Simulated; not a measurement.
# Nudged elastic band run: FH7O3Si2

Input file:

```yaml
crystal:
  periodic: [false, false, false]
  atoms:
    - { symbol: Si, position_ang: [0.034965, -0.388912, 0.216246] }
    - { symbol: Si, position_ang: [0.304185, -0.343846, 2.553571] }
    - { symbol: H, position_ang: [0.348686, -1.75125, 3.026531] }
    - { symbol: H, position_ang: [1.565915, 0.331949, 2.924552] }
    - { symbol: H, position_ang: [-0.851868, 0.326305, 3.191638] }
    - { symbol: O, position_ang: [1.116285, -1.350897, -0.553808] }
    - { symbol: H, position_ang: [0.811867, -2.135436, -0.98385] }
    - { symbol: O, position_ang: [0.273998, 1.166626, -0.330942] }
    - { symbol: H, position_ang: [0.469106, 1.301818, -1.248141] }
    - { symbol: O, position_ang: [-1.437654, -0.95486, -0.25505] }
    - { symbol: H, position_ang: [-2.239378, -0.571429, 0.063709] }
    - { symbol: F, position_ang: [0.071167, 2.909655, 1.652145] }
    - { symbol: H, position_ang: [0.195629, 2.459578, 0.8672] }
basis:
  gaussian: { orbitals: def2-SVP }
hamiltonian:
  xc: hf
neb:
  order_check: false
  images: 7
  f_tol: 0.05
  max_iterations: 60
  final_atoms:
    - { symbol: Si, position_ang: [-0.20509857, 0.7823141, -0.81978814] }
    - { symbol: Si, position_ang: [0.34304868, -0.70351976, 3.41684732] }
    - { symbol: H, position_ang: [-0.921636, 0.04626294, 3.58113743] }
    - { symbol: H, position_ang: [0.09884842, -1.98876272, 2.72824165] }
    - { symbol: H, position_ang: [0.92110242, -0.97172756, 4.75564204] }
    - { symbol: O, position_ang: [1.39325458, 0.7163999, -0.57285414] }
    - { symbol: H, position_ang: [1.76022352, 0.81729403, 0.29126125] }
    - { symbol: O, position_ang: [-0.54492289, 0.16213895, -2.27598067] }
    - { symbol: H, position_ang: [0.09023062, -0.37069641, -2.72706855] }
    - { symbol: O, position_ang: [-0.95587882, 0.0286966, 0.41478894] }
    - { symbol: H, position_ang: [-1.89340513, 0.08372596, 0.51636374] }
    - { symbol: F, position_ang: [-0.73742881, 2.28802118, -0.83077813] }
    - { symbol: H, position_ang: [1.314565, 0.10915378, 2.64598826] }
  initial_path:
    images:
      - { positions_ang: [[0.034965, -0.388912, 0.216246], [0.304185, -0.343846, 2.553571], [0.348686, -1.75125, 3.026531], [1.565915, 0.331949, 2.924552], [-0.851868, 0.326305, 3.191638], [1.116285, -1.350897, -0.553808], [0.811867, -2.135436, -0.98385], [0.273998, 1.166626, -0.330942], [0.469106, 1.301818, -1.248141], [-1.437654, -0.95486, -0.25505], [-2.239378, -0.571429, 0.063709], [0.071167, 2.909655, 1.652145], [0.195629, 2.459578, 0.8672]] }
      - { positions_ang: [[0.01951464, -0.28831541, 0.16241358], [0.23172322, -0.25670502, 2.55782114], [-0.07461853, -1.35285828, 3.03971253], [1.38558555, -0.02610975, 2.953656], [-0.49730734, 0.56151397, 3.15710185], [1.21765226, -1.08137205, -0.56144294], [1.02333488, -1.91811808, -0.91454434], [0.06440631, 1.25180524, -0.38442028], [-0.03607362, 1.34020941, -1.12401654], [-1.34404256, -1.01331895, -0.3277998], [-2.07515828, -0.82018703, 0.10612872], [0.36067562, 2.5074884, 1.3844232], [0.38721085, 2.09526855, 1.07476789]] }
      - { positions_ang: [[0.00406428, -0.18771882, 0.10858116], [0.15926144, -0.16956405, 2.56207127], [-0.49792305, -0.95446656, 3.05289405], [1.20525609, -0.3841685, 2.98276], [-0.14274668, 0.79672293, 3.12256569], [1.31901953, -0.81184711, -0.56907788], [1.23480275, -1.70080016, -0.84523868], [-0.14518537, 1.33698448, -0.43789857], [-0.54125324, 1.37860082, -0.99989207], [-1.25043112, -1.07177789, -0.40054961], [-1.91093855, -1.06894506, 0.14854843], [0.65018424, 2.10532181, 1.11670141], [0.5787927, 1.73095911, 1.28233579]] }
      - { positions_ang: [[-0.01138609, -0.08712223, 0.05474874], [0.08679965, -0.08242307, 2.56632141], [-0.92122758, -0.55607484, 3.06607558], [1.02492664, -0.74222726, 3.01186401], [0.21181397, 1.0319319, 3.08802954], [1.42038679, -0.54232216, -0.57671281], [1.44627063, -1.48348223, -0.77593302], [-0.35477706, 1.42216372, -0.49137685], [-1.04643286, 1.41699223, -0.87576761], [-1.15681968, -1.13023684, -0.47329941], [-1.74671883, -1.31770309, 0.19096815], [0.93969286, 1.70315521, 0.84897961], [0.77037454, 1.36664966, 1.48990368]] }
      - { positions_ang: [[-0.02683645, 0.01347436, 0.00091632], [0.01433787, 0.00471791, 2.57057155], [-1.3445321, -0.15768312, 3.0792571], [0.84459719, -1.10028601, 3.04096801], [0.56637463, 1.26714086, 3.05349338], [1.52175406, -0.27279722, -0.58434775], [1.65773851, -1.26616431, -0.70662736], [-0.56436874, 1.50734297, -0.54485514], [-1.55161247, 1.45538364, -0.75164315], [-1.06320824, -1.18869579, -0.54604921], [-1.58249911, -1.56646113, 0.23338786], [1.22920148, 1.30098862, 0.58125781], [0.96195639, 1.00234021, 1.69747158]] }
      - { positions_ang: [[-0.07140198, 0.2056843, -0.2042598], [0.09651557, -0.17234151, 2.78214049], [-1.23880808, -0.1066966, 3.20472718], [0.65815999, -1.32240518, 2.96278642], [0.65505658, 0.70742376, 3.47903055], [1.48962919, -0.02549794, -0.58147435], [1.68335976, -0.74529973, -0.45715521], [-0.55950728, 1.17104196, -0.97763652], [-1.1411517, 0.99886363, -1.2454995], [-1.03637589, -0.88434769, -0.30583968], [-1.66022561, -1.15391435, 0.30413183], [0.7375439, 1.54774676, 0.22824883], [1.05010854, 0.7790436, 1.93460075]] }
      - { positions_ang: [[-0.11596751, 0.39789423, -0.40943591], [0.17869327, -0.34940093, 2.99370944], [-1.13308405, -0.05571009, 3.33019726], [0.4717228, -1.54452436, 2.88460483], [0.74373853, 0.14770665, 3.90456771], [1.45750432, 0.22180134, -0.57860094], [1.70898101, -0.22443514, -0.20768305], [-0.55464582, 0.83474096, -1.4104179], [-0.73069093, 0.54234362, -1.73935585], [-1.00954353, -0.5799996, -0.06563014], [-1.73795212, -0.74136758, 0.3748758], [0.24588633, 1.7945049, -0.12476016], [1.13826069, 0.55574699, 2.17172992]] }
      - { positions_ang: [[-0.16053304, 0.59010416, -0.61461203], [0.26087098, -0.52646034, 3.20527838], [-1.02736003, -0.00472357, 3.45566735], [0.28528561, -1.76664354, 2.80642324], [0.83242047, -0.41201045, 4.33010487], [1.42537945, 0.46910062, -0.57572754], [1.73460227, 0.29642945, 0.0417891], [-0.54978435, 0.49843996, -1.84319929], [-0.32023016, 0.0858236, -2.2332122], [-0.98271118, -0.2756515, 0.1745794], [-1.81567863, -0.32882081, 0.44561977], [-0.24577124, 2.04126304, -0.47776915], [1.22641285, 0.33245039, 2.40885909]] }
      - { positions_ang: [[-0.20509857, 0.7823141, -0.81978814], [0.34304868, -0.70351976, 3.41684732], [-0.921636, 0.04626294, 3.58113743], [0.09884842, -1.98876272, 2.72824165], [0.92110242, -0.97172756, 4.75564204], [1.39325458, 0.7163999, -0.57285414], [1.76022352, 0.81729403, 0.29126125], [-0.54492289, 0.16213895, -2.27598067], [0.09023062, -0.37069641, -2.72706855], [-0.95587882, 0.0286966, 0.41478894], [-1.89340513, 0.08372596, 0.51636374], [-0.73742881, 2.28802118, -0.83077813], [1.314565, 0.10915378, 2.64598826]] }
```

Run as:

```bash
$ dft run input.yaml --threads 4 --pin off --max-ram 5120MiB --backend cpu --events-out ev --progress --plain --runs-dir out
```

Output, in part (warnings, iteration lines):

```
NEB end point (image 0): max|allowed force component| = 1.930e-2 eV/Å (the criterion of neb.relax_end_points is 1.000e-2)
NEB end point (image 8): max|allowed force component| = 1.551e-2 eV/Å (the criterion of neb.relax_end_points is 1.000e-2)
NEB iter   1: max|band force component| = 3.111e2 eV/Å  barrier→ = 51.9646 eV  barrier← = 53.6573 eV  Δτ_max = 0.2000 Å  (256 SCF iters)
NEB iter   2: max|band force component| = 4.385e1 eV/Å  barrier→ = 15.7174 eV  barrier← = 17.4100 eV  Δτ_max = 0.2000 Å  (227 SCF iters)
NEB iter   3: max|band force component| = 2.532e1 eV/Å  barrier→ = 4.9509 eV  barrier← = 6.6436 eV  Δτ_max = 0.2000 Å  (204 SCF iters)
NEB iter   4: max|band force component| = 1.183e1 eV/Å  barrier→ = 2.5049 eV  barrier← = 4.1976 eV  Δτ_max = 0.2000 Å  (211 SCF iters)
NEB iter   5: max|band force component| = 4.933e0 eV/Å  barrier→ = 2.3623 eV  barrier← = 4.0549 eV  Δτ_max = 0.2000 Å  (225 SCF iters)
NEB iter   6: max|band force component| = 4.854e0 eV/Å  barrier→ = 2.0863 eV  barrier← = 3.7790 eV  Δτ_max = 0.1005 Å  (209 SCF iters)
NEB iter   7: max|band force component| = 2.969e0 eV/Å  barrier→ = 1.8388 eV  barrier← = 3.5315 eV  Δτ_max = 0.0503 Å  (208 SCF iters)
NEB iter   8: max|band force component| = 9.732e-1 eV/Å  barrier→ = 1.6718 eV  barrier← = 3.3645 eV  Δτ_max = 0.1031 Å  (207 SCF iters)
NEB iter   9: max|band force component| = 1.876e0 eV/Å  barrier→ = 1.3943 eV  barrier← = 3.0870 eV  Δτ_max = 0.0501 Å  (216 SCF iters)
NEB iter  10: max|band force component| = 8.462e-1 eV/Å  barrier→ = 1.3019 eV  barrier← = 2.9946 eV  Δτ_max = 0.1006 Å  (205 SCF iters)
NEB iter  11: max|band force component| = 5.177e-1 eV/Å  barrier→ = 1.1761 eV  barrier← = 2.8688 eV  Δτ_max = 0.1013 Å  (216 SCF iters)
NEB iter  12: max|band force component| = 5.756e-1 eV/Å  barrier→ = 1.0407 eV  barrier← = 2.7333 eV  CI = image 4  Δτ_max = 0.1002 Å  (203 SCF iters)
NEB iter  13: max|band force component| = 8.215e-1 eV/Å  barrier→ = 1.1819 eV  barrier← = 2.8746 eV  CI = image 4  Δτ_max = 0.1006 Å  (211 SCF iters)
NEB iter  14: max|band force component| = 1.047e0 eV/Å  barrier→ = 1.2235 eV  barrier← = 2.9162 eV  CI = image 4  Δτ_max = 0.2000 Å  (216 SCF iters)
NEB iter  15: max|band force component| = 1.632e0 eV/Å  barrier→ = 1.2546 eV  barrier← = 2.9473 eV  CI = image 4  Δτ_max = 0.2000 Å  (221 SCF iters)
NEB iter  16: max|band force component| = 2.141e0 eV/Å  barrier→ = 1.1936 eV  barrier← = 2.8863 eV  CI = image 4  Δτ_max = 0.2000 Å  (221 SCF iters)
NEB iter  17: max|band force component| = 2.129e0 eV/Å  barrier→ = 1.0211 eV  barrier← = 2.7138 eV  CI = image 4  Δτ_max = 0.2000 Å  (217 SCF iters)
NEB iter  18: max|band force component| = 1.781e0 eV/Å  barrier→ = 0.8566 eV  barrier← = 2.5493 eV  CI = image 4  Δτ_max = 0.2000 Å  (220 SCF iters)
NEB iter  19: max|band force component| = 1.500e0 eV/Å  barrier→ = 1.0585 eV  barrier← = 2.7512 eV  CI = image 5  Δτ_max = 0.1010 Å  (224 SCF iters)
NEB iter  20: max|band force component| = 1.364e0 eV/Å  barrier→ = 1.0788 eV  barrier← = 2.7715 eV  CI = image 5  Δτ_max = 0.1005 Å  (204 SCF iters)
NEB iter  21: max|band force component| = 1.316e0 eV/Å  barrier→ = 0.9950 eV  barrier← = 2.6877 eV  CI = image 5  Δτ_max = 0.1000 Å  (206 SCF iters)
NEB iter  22: max|band force component| = 1.406e0 eV/Å  barrier→ = 0.9010 eV  barrier← = 2.5937 eV  CI = image 5  Δτ_max = 0.1009 Å  (205 SCF iters)
NEB iter  23: max|band force component| = 1.533e0 eV/Å  barrier→ = 0.8072 eV  barrier← = 2.4999 eV  CI = image 5  Δτ_max = 0.1998 Å  (206 SCF iters)
NEB iter  24: max|band force component| = 1.773e0 eV/Å  barrier→ = 0.6380 eV  barrier← = 2.3307 eV  CI = image 5  Δτ_max = 0.1997 Å  (207 SCF iters)
NEB iter  25: max|band force component| = 1.830e0 eV/Å  barrier→ = 0.4586 eV  barrier← = 2.1513 eV  CI = image 5  Δτ_max = 0.2000 Å  (215 SCF iters)
NEB iter  26: max|band force component| = 2.178e0 eV/Å  barrier→ = 0.4212 eV  barrier← = 2.1139 eV  CI = image 4  Δτ_max = 0.2000 Å  (219 SCF iters)
NEB iter  27: max|band force component| = 2.106e0 eV/Å  barrier→ = 0.7973 eV  barrier← = 2.4900 eV  CI = image 5  Δτ_max = 0.2000 Å  (208 SCF iters)
NEB iter  28: max|band force component| = 2.801e0 eV/Å  barrier→ = 1.0411 eV  barrier← = 2.7338 eV  CI = image 5  Δτ_max = 0.2000 Å  (195 SCF iters)
NEB iter  29: max|band force component| = 3.289e0 eV/Å  barrier→ = 1.0487 eV  barrier← = 2.7414 eV  CI = image 5  Δτ_max = 0.1962 Å  (206 SCF iters)
NEB iter  30: max|band force component| = 4.544e0 eV/Å  barrier→ = 1.3206 eV  barrier← = 3.0133 eV  CI = image 5  Δτ_max = 0.2000 Å  (206 SCF iters)
NEB iter  31: max|band force component| = 5.540e0 eV/Å  barrier→ = 1.9034 eV  barrier← = 3.5961 eV  CI = image 5  Δτ_max = 0.1981 Å  (213 SCF iters)
NEB iter  32: max|band force component| = 5.447e0 eV/Å  barrier→ = 2.9310 eV  barrier← = 4.6236 eV  CI = image 5  Δτ_max = 0.2000 Å  (214 SCF iters)
NEB iter  33: max|band force component| = 4.758e0 eV/Å  barrier→ = 3.5392 eV  barrier← = 5.2319 eV  CI = image 5  Δτ_max = 0.2000 Å  (211 SCF iters)
NEB iter  34: max|band force component| = 4.530e0 eV/Å  barrier→ = 3.9161 eV  barrier← = 5.6088 eV  CI = image 5  Δτ_max = 0.2000 Å  (208 SCF iters)
NEB iter  35: max|band force component| = 2.741e0 eV/Å  barrier→ = 3.5618 eV  barrier← = 5.2545 eV  CI = image 5  Δτ_max = 0.2000 Å  (208 SCF iters)
NEB iter  36: max|band force component| = 2.020e0 eV/Å  barrier→ = 3.2994 eV  barrier← = 4.9921 eV  CI = image 5  Δτ_max = 0.2000 Å  (211 SCF iters)
NEB iter  37: max|band force component| = 1.373e0 eV/Å  barrier→ = 3.0812 eV  barrier← = 4.7739 eV  CI = image 5  Δτ_max = 0.2000 Å  (208 SCF iters)
NEB iter  38: max|band force component| = 6.235e-1 eV/Å  barrier→ = 2.9446 eV  barrier← = 4.6373 eV  CI = image 5  Δτ_max = 0.2000 Å  (209 SCF iters)
NEB iter  39: max|band force component| = 6.600e-1 eV/Å  barrier→ = 2.9248 eV  barrier← = 4.6175 eV  CI = image 5  Δτ_max = 0.1927 Å  (211 SCF iters)
NEB iter  40: max|band force component| = 3.638e-1 eV/Å  barrier→ = 2.8581 eV  barrier← = 4.5508 eV  CI = image 5  Δτ_max = 0.1776 Å  (205 SCF iters)
NEB iter  41: max|band force component| = 4.183e-1 eV/Å  barrier→ = 2.8079 eV  barrier← = 4.5005 eV  CI = image 5  Δτ_max = 0.0894 Å  (213 SCF iters)
NEB iter  42: max|band force component| = 7.508e-1 eV/Å  barrier→ = 2.7770 eV  barrier← = 4.4697 eV  CI = image 5  Δτ_max = 0.0446 Å  (205 SCF iters)
NEB iter  43: max|band force component| = 6.012e-1 eV/Å  barrier→ = 2.7659 eV  barrier← = 4.4586 eV  CI = image 5  Δτ_max = 0.0891 Å  (210 SCF iters)
NEB iter  44: max|band force component| = 5.532e-1 eV/Å  barrier→ = 2.7338 eV  barrier← = 4.4265 eV  CI = image 5  Δτ_max = 0.1776 Å  (207 SCF iters)
NEB iter  45: max|band force component| = 5.395e-1 eV/Å  barrier→ = 2.6957 eV  barrier← = 4.3884 eV  CI = image 5  Δτ_max = 0.1991 Å  (211 SCF iters)
NEB iter  46: max|band force component| = 4.769e-1 eV/Å  barrier→ = 2.7131 eV  barrier← = 4.4058 eV  CI = image 5  Δτ_max = 0.1959 Å  (208 SCF iters)
NEB iter  47: max|band force component| = 4.502e-1 eV/Å  barrier→ = 2.7067 eV  barrier← = 4.3993 eV  CI = image 5  Δτ_max = 0.2000 Å  (205 SCF iters)
NEB iter  48: max|band force component| = 7.652e-1 eV/Å  barrier→ = 2.6923 eV  barrier← = 4.3850 eV  CI = image 5  Δτ_max = 0.1004 Å  (215 SCF iters)
NEB iter  49: max|band force component| = 2.169e-1 eV/Å  barrier→ = 2.6969 eV  barrier← = 4.3896 eV  CI = image 5  Δτ_max = 0.2000 Å  (213 SCF iters)
NEB iter  50: max|band force component| = 3.010e-1 eV/Å  barrier→ = 2.6924 eV  barrier← = 4.3851 eV  CI = image 5  Δτ_max = 0.2000 Å  (195 SCF iters)
NEB iter  51: max|band force component| = 3.785e-1 eV/Å  barrier→ = 2.6883 eV  barrier← = 4.3810 eV  CI = image 5  Δτ_max = 0.2000 Å  (195 SCF iters)
NEB iter  52: max|band force component| = 5.769e-1 eV/Å  barrier→ = 2.6878 eV  barrier← = 4.3805 eV  CI = image 5  Δτ_max = 0.1003 Å  (205 SCF iters)
NEB iter  53: max|band force component| = 8.107e-1 eV/Å  barrier→ = 2.6873 eV  barrier← = 4.3800 eV  CI = image 5  Δτ_max = 0.1003 Å  (209 SCF iters)
NEB iter  54: max|band force component| = 8.353e-1 eV/Å  barrier→ = 2.6867 eV  barrier← = 4.3794 eV  CI = image 5  Δτ_max = 0.2000 Å  (208 SCF iters)
NEB iter  55: max|band force component| = 7.385e-1 eV/Å  barrier→ = 2.6867 eV  barrier← = 4.3794 eV  CI = image 5  Δτ_max = 0.2000 Å  (205 SCF iters)
NEB iter  56: max|band force component| = 6.804e-1 eV/Å  barrier→ = 2.6865 eV  barrier← = 4.3792 eV  CI = image 5  Δτ_max = 0.1998 Å  (208 SCF iters)
NEB iter  57: max|band force component| = 5.980e-1 eV/Å  barrier→ = 2.6865 eV  barrier← = 4.3792 eV  CI = image 5  Δτ_max = 0.1994 Å  (206 SCF iters)
NEB iter  58: max|band force component| = 4.477e-1 eV/Å  barrier→ = 2.6865 eV  barrier← = 4.3792 eV  CI = image 5  Δτ_max = 0.1989 Å  (214 SCF iters)
NEB iter  59: max|band force component| = 4.044e-1 eV/Å  barrier→ = 2.6865 eV  barrier← = 4.3792 eV  CI = image 5  Δτ_max = 0.2000 Å  (211 SCF iters)
NEB iter  60: max|band force component| = 4.375e-1 eV/Å  barrier→ = 2.6865 eV  barrier← = 4.3791 eV  CI = image 5  Δτ_max = 0.1001 Å  (207 SCF iters)
Error: NEB band did not converge after 60 iterations: max|band force component| = 4.38e-1 eV/Å (threshold 5.0e-2); raise `neb.max_iterations` in a new run, which can start from the last band evaluated (`neb.initial_path`, with `crystal.atoms` and `neb.final_atoms` set to its first and last images), …
```

The run ended unconverged. The band didn't meet its force threshold, so its energies are provisional: the largest band force was still 0.44 eV/Å, and over the last iterations the top stayed at 2.69 eV. Neighbouring images lie up to 4.9 Å apart, so the band is torn or far too coarse. The orbitals stay closed-shell, which can raise the energy where a bond breaks towards radicals; this wasn't checked here.

Final band (atoms are numbered from 1 in the order of the input):

```json
{"image": "0", "path coordinate (Å)": "0.00", "energy (kJ/mol)": "0.0", "Si1–Si2 (Å)": "2.35", "F12–H13 (Å)": "0.91", "Si1–F12 (Å)": "3.60"}
{"image": "1", "path coordinate (Å)": "4.88", "energy (kJ/mol)": "4.5", "Si1–Si2 (Å)": "2.35", "F12–H13 (Å)": "0.91", "Si1–F12 (Å)": "3.55"}
{"image": "2", "path coordinate (Å)": "9.77", "energy (kJ/mol)": "8.0", "Si1–Si2 (Å)": "2.35", "F12–H13 (Å)": "0.91", "Si1–F12 (Å)": "3.63"}
{"image": "3", "path coordinate (Å)": "14.65", "energy (kJ/mol)": "19.1", "Si1–Si2 (Å)": "2.36", "F12–H13 (Å)": "0.91", "Si1–F12 (Å)": "4.27"}
{"image": "4", "path coordinate (Å)": "19.52", "energy (kJ/mol)": "0.9", "Si1–Si2 (Å)": "2.35", "F12–H13 (Å)": "0.91", "Si1–F12 (Å)": "3.62"}
{"image": "5", "path coordinate (Å)": "24.39", "energy (kJ/mol)": "259.2", "Si1–Si2 (Å)": "2.66", "F12–H13 (Å)": "1.12", "Si1–F12 (Å)": "1.87"}
{"image": "6", "path coordinate (Å)": "27.64", "energy (kJ/mol)": "-154.4", "Si1–Si2 (Å)": "4.06", "F12–H13 (Å)": "2.59", "Si1–F12 (Å)": "1.60"}
{"image": "7", "path coordinate (Å)": "30.89", "energy (kJ/mol)": "-160.4", "Si1–Si2 (Å)": "4.50", "F12–H13 (Å)": "3.34", "Si1–F12 (Å)": "1.60"}
{"image": "8", "path coordinate (Å)": "34.14", "energy (kJ/mol)": "-163.3", "Si1–Si2 (Å)": "4.52", "F12–H13 (Å)": "4.59", "Si1–F12 (Å)": "1.60"}
```

Time of the run: 7.4 min on 4 threads of Arm Neoverse V1, with other jobs on the host, peak memory 0.3 GiB.
